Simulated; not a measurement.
Spin states of Al(Me)2(OiPr), started from a rough parent molecule geometry. Each multiplicity (1, 3) was relaxed separately from this start (or a copy with other small noise):

```xyz
20

Al    -0.0301     0.5140     1.3492
C     -0.7789    -0.6345     2.8146
H     -1.0232    -1.6506     2.4740
H     -1.7524    -0.1550     3.2232
H     -0.1291    -0.7210     3.6710
C      0.3062     2.4490     1.5555
H      1.1818     2.7933     1.0047
H      0.3866     2.7512     2.5936
H     -0.5611     3.0950     1.1470
O      0.3585    -0.2318    -0.0981
C      0.6130    -0.7401    -1.3371
C      0.5828     0.3126    -2.4103
C     -0.4217    -1.8737    -1.5882
H      1.5786    -1.1871    -1.3108
H     -0.4390     0.7464    -2.4515
H      0.7849    -0.1044    -3.3718
H      1.2767     1.1245    -2.1697
H     -0.3451    -2.6518    -0.8302
H     -1.4217    -1.4642    -1.6707
H     -0.1670    -2.3720    -2.5943
```

Charge 0. Energies are electronic, without zero-point terms. Runs at multiplicity 5 are not shown (unconverged, doubtful or too high), so this orders the listed states alone. The multiplicity alone is fixed; the spatial state is the one that the search reached.

Task: Which multiplicity is lowest with PBE0/def2-SVP (unrestricted), and by how much?

Result: Singlet < triplet. The singlet lies lowest; the triplet follows 78.8 kcal/mol above it.

| state | ΔE (kcal/mol) | <S²> | point group | bonding | Hessian |
|---|---|---|---|---|---|
| singlet | 0.0 | 0.00 | C1 | same bonds, trigonal planar | minimum |
| triplet | 78.8 | 2.01 | C1 | same bonds, pyramidal, angles summing to 297° | not proven a minimum (small imaginary modes left: 11i cm⁻¹) |

- singlet: distances Al1–C2 1.950 Å, Al1–C6 1.958 Å, Al1–O10 1.711 Å; angles at Al1 116, 120, 124°.
- triplet: distances Al1–C2 2.110 Å, Al1–C6 2.142 Å, Al1–O10 1.732 Å; angles at Al1 85, 105, 107°.
